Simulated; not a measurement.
Input (HF/def2-TZVP):

Input:
```yaml
crystal:
  periodic: [false, false, false]
  atoms:
    - {symbol: Cu, position_ang: [-0.00000000, -0.00000000, -0.82799153]}
    - {symbol: C, position_ang: [0.00000000, 0.00000000, 1.07847032]}
    - {symbol: O, position_ang: [0.00000000, 0.00000000, 2.19261656]}
basis:
  gaussian:
    orbitals: def2-TZVP
hamiltonian:
  xc: {name: HF}
total_charge: 1
relax: {f_tol: 0.003, max_steps: 100}
```

End of the output:

```
reference -47660.74262953 eV, -1751.4999860234 hartree; 21, 21 occupied and 86, 86 virtual orbitals, 924 factors
relax step   4: F+E_penalty+E_count = -47660.74262953 eV  Δ(F+E_penalty+E_count) = -1.407e-2 eV  max|allowed force component| = 5.493e-2 eV/Å  Δτ_max = 0.0470 Å  (47 SCF iters, accepted)
these checks for a lower state are left out or cut short: starts, cluster_reference, orbital_swaps, neighbouring_geometries, increment
integrals: 0.05 GiB planned
924 factors; integrals over basis functions are off by at most 4.7e-4 eV
mean field: 0.28 GiB planned
mean field -47660.74304765 eV, -1751.5000013894 hartree, gradient 1.5e-5 eV, S^2 0.000000; 0 other end points of the search recorded, 0 dependent functions left out
the calculation of the forces begins
reference -47660.74304765 eV, -1751.5000013894 hartree; 21, 21 occupied and 86, 86 virtual orbitals, 924 factors
relax step   5: F+E_penalty+E_count = -47660.74304765 eV  Δ(F+E_penalty+E_count) = -4.181e-4 eV  max|allowed force component| = 1.002e-2 eV/Å  Δτ_max = 0.0114 Å  (46 SCF iters, accepted)
these checks for a lower state are left out or cut short: starts, cluster_reference, orbital_swaps, neighbouring_geometries, increment
integrals: 0.05 GiB planned
924 factors; integrals over basis functions are off by at most 4.7e-4 eV
mean field: 0.28 GiB planned
mean field evaluation 64: about -47660.7431 eV, gradient 1.6e-5 eV
mean field -47660.74305184 eV, -1751.5000015433 hartree, gradient 1.5e-5 eV, S^2 0.000000; 0 other end points of the search recorded, 0 dependent functions left out
the calculation of the forces begins
reference -47660.74305184 eV, -1751.5000015433 hartree; 21, 21 occupied and 86, 86 virtual orbitals, 924 factors
relax step   6: F+E_penalty+E_count = -47660.74305184 eV  Δ(F+E_penalty+E_count) = -4.189e-6 eV  max|allowed force component| = 3.054e-4 eV/Å  Δτ_max = 0.0010 Å  (46 SCF iters, accepted)
integrals: 0.05 GiB planned
924 factors; integrals over basis functions are off by at most 4.7e-4 eV
mean field: 0.28 GiB planned
mean field -47660.74305184 eV, -1751.5000015433 hartree, gradient 1.5e-5 eV, S^2 0.000000; 1 other end points of the search recorded, 0 dependent functions left out
the calculation of the forces begins
reference -47660.74305184 eV, -1751.5000015433 hartree; 21, 21 occupied and 86, 86 virtual orbitals, 924 factors
Total energy: -47660.74305184 eV, -1751.5000015433 hartree
Atom 0 at    -0.000000    -0.000000    -0.999272 Å, force     0.000000    -0.000000    -0.000003 eV/Å
Atom 1 at     0.000000     0.000000     1.175990 Å, force     0.000000     0.000000    -0.000302 eV/Å
Atom 2 at    -0.000000    -0.000000     2.266378 Å, force    -0.000000    -0.000000     0.000305 eV/Å
Dipole moment:    -0.000000     0.000000    -0.589103 e Å
```
